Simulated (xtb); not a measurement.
H4Al2F4N2, singlet, geometry from GFN2-xTB (such geometries of metal compounds can be far from the true shape); xtb with GFN1-xTB with GBSA(chcl3).

The xtb input:
```
$ xtb mol.xyz --gfn 1 --gbsa chcl3 --json

# file mol.xyz
12

Al     1.33960302    -0.03754370    -0.02290209
Al    -1.33960302     0.03754370     0.02290209
N      0.03897850     1.40301869    -0.02003304
H      0.04165688     2.00172129    -0.84482882
H      0.07019173     2.02423356     0.78734413
F      2.12685349    -0.03881342     1.41993496
F      2.07594863    -0.07897428    -1.49178681
N     -0.03897850    -1.40301869     0.02003304
H     -0.07019173    -2.02423356    -0.78734413
H     -0.04165688    -2.00172129     0.84482882
F     -2.07594863     0.07897428     1.49178681
F     -2.12685349     0.03881342    -1.41993496
```

**Question.** Write the output that xtb gives for this input, abridged.

**Answer.** 
```
   ID    Z sym.   atoms
    1   13 Al     1, 2
    2    7 N      3, 8
    3    1 H      4, 5, 9, 10
    4    9 F      6, 7, 11, 12

           -------------------------------------------------
          |                Calculation Setup                |
           -------------------------------------------------

           -------------------------------------------------
          |                 G F N 1 - x T B                 |
           -------------------------------------------------

      * Solvation model:               GBSA
        Solvent                        chcl3
        Parameter file                 internal GFN1-xTB/GBSA
        Dielectric constant                7.0000E+00
        Reference state                gsolv [1 M gas/solution]
        Free energy shift                  3.5459E-03 Eh       2.2251E+00 kcal/mol
        Temperature                        2.9815E+02 K
        Density                            1.4900E+00 kg/L
        Solvent mass                       1.1938E+02 g/mol
        Interaction kernel             Still
        Born radius scaling (c1)           1.4929E+00
        Born radii integrator          GBOBC
        Born offset                        6.4057E-02 a0       1.2105E-01 AA
        H-bond correction              false
        Ion screening                  false
        Surface tension                    1.0000E-05 Eh       1.5569E+01 dyn/cm
        Grid points                               230 per atom

          ...................................................
          :                      SETUP                      :
          :.................................................:
          :  # basis functions                  52          :
          :  # atomic orbitals                  50          :
          :  # shells                           26          :
          :  # electrons                        48          :
          :  # halogen bonds                     0          :
          :  max. iterations                   250          :
          :  Hamiltonian                  GFN1-xTB          :
          :  restarted?                      false          :
          :  GBSA solvation                   true          :
          :  PC potential                    false          :
          :  electronic temp.          300.0000000     K    :
          :  accuracy                    1.0000000          :
          :  -> integral cutoff          0.2500000E+02      :
[...]
         :: total energy             -32.104019707347 Eh    ::
[...]

  Mulliken/CM5 charges         n(s)   n(p)   n(d)
     1Al    0.71810  0.73038   0.766  1.064  0.452
     2Al    0.71810  0.73038   0.766  1.064  0.452
     3N    -0.47281 -0.90654   1.481  3.992  0.000
     4H     0.24016  0.43435   0.760  0.000  0.000
     5H     0.24016  0.43435   0.760  0.000  0.000
     6F    -0.36280 -0.34627   1.775  5.588  0.000
     7F    -0.36280 -0.34627   1.775  5.588  0.000
     8N    -0.47281 -0.90654   1.481  3.992  0.000
     9H     0.24016  0.43435   0.760  0.000  0.000
    10H     0.24016  0.43435   0.760  0.000  0.000
    11F    -0.36280 -0.34627   1.775  5.588  0.000
    12F    -0.36280 -0.34627   1.775  5.588  0.000

Wiberg/Mayer (AO) data.
largest (>0.10) Wiberg bond orders for each atom

 ---------------------------------------------------------------------------
     #   Z sym  total        # sym  WBO       # sym  WBO       # sym  WBO
 ---------------------------------------------------------------------------
     1  13 Al   3.550 --     6 F    1.018     7 F    1.018     3 N    0.639
                             8 N    0.639     2 Al   0.159
     2  13 Al   3.550 --    12 F    1.018    11 F    1.018     8 N    0.639
                             3 N    0.639     1 Al   0.159
     3   7 N    3.310 --     4 H    0.897     5 H    0.897     1 Al   0.639
                             2 Al   0.639     8 N    0.101
     4   1 H    0.942 --     3 N    0.897
     5   1 H    0.942 --     3 N    0.897
     6   9 F    1.126 --     1 Al   1.018
     7   9 F    1.126 --     1 Al   1.018
     8   7 N    3.310 --    10 H    0.897     9 H    0.897     2 Al   0.639
                             1 Al   0.639     3 N    0.101
     9   1 H    0.942 --     8 N    0.897
    10   1 H    0.942 --     8 N    0.897
    11   9 F    1.126 --     2 Al   1.018
    12   9 F    1.126 --     2 Al   1.018
 ---------------------------------------------------------------------------

Topologies differ in total number of bonds
Writing topology from bond orders to xtbtopo.mol

 dipole moment from electron density (au)
     X       Y       Z
  -0.0000   0.0000   0.0000  total (Debye):    0.000

           -------------------------------------------------
          | TOTAL ENERGY              -32.104019707347 Eh   |
          | GRADIENT NORM               0.033038780813 Eh/α |
          | HOMO-LUMO GAP               4.981126781841 eV   |
           -------------------------------------------------

normal termination of xtb
```
